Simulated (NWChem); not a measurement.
```
             SMILES    formula  geometry optimised at
-  ----------------  ---------  ---------------------
A              C=NC      C2H5N    PBE-D3(BJ)/def2-SVP
B  O1[SiH2]O[SiH2]1    Si2H4O2          PBE0/def2-SVP
C  [Si@@H](O)(CO)Cl  CH5ClO2Si          PBE0/def2-SVP
D    N[SiH2][SiH2]N    Si2N2H8          PBE0/def2-SVP
```

Problem. Rank by static isotropic polarisability, lowest first, as NWChem gives it at PBE0/6-31+G*. Flexible species stand in one conformer each, which need not be the lowest.

Solution. A (33.4 bohr³), B (46.6 bohr³), C (54.0 bohr³), D (69.0 bohr³)
